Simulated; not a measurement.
Results of a calculation; reference values are marked as such.
Ionisation of the dubnium ion Db+, [Rn] 5f14 6d2 7s2, to Db2+, [Rn] 5f14 6d2 7s1, under several functionals. Dirac Kohn-Sham, spin-unpolarised, spherical densities, point nucleus; open shells fill j = l - 1/2 first; a radial shooting solver on a logarithmic mesh with Libxc functionals. Known Delta-SCF values: revPBE 16.725 eV; LDA (Slater exchange, Perdew-Wang correlation) 17.150 eV. What does HCTH/407 give, and what is its highest occupied eigenvalue?

Answer. 16.826 eV by Delta-SCF; the 6d3/2 eigenvalue is -11.335 eV. NIST: 14 eV (theoretical).

Beside tabulated values, note that spin-unpolarised runs miss the spin-polarisation part of the exchange energy of open shells.

Run times: 8 timed runs behind this took 0.22 to 0.23 s of wall time each (median 0.22 s), on one thread (processor not recorded).
